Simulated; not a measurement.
Question: Neutral francium, [Rn] 7s1. All-electron calculation, non-relativistic Kohn-Sham, exchange-only B88, spin-polarised, spherical densities, point nucleus. Program: a radial shooting solver on a logarithmic mesh with Libxc functionals. Every spin shell is full or empty, so the densities are truly spherical. Functionals are evaluated on that one density, not self-consistently. Rank these exchange functionals by their error against the exact value of the orbitals, and give that value: LDA, revPBE, RPBE, PW86, OPTX, WC, AM05, B86b, G96, EV93, APBE, SCAN, Tao-Mo, TASK.

Answer: Exact: -394.291 hartree. From best to worst, with 100 (|E| - |E exact|)/|E exact| (equal figures are ties): SCAN +0.01, B86b -0.05, APBE +0.19, RPBE -0.27, revPBE -0.30, G96 +0.43, PW86 -0.46, EV93 -0.58, WC -0.64, Tao-Mo -0.87, TASK -1.79, OPTX +1.94, AM05 -3.52, LDA -3.70.

Time and hardware: the run behind this needed 0.45 s of wall time on one thread (processor not recorded).
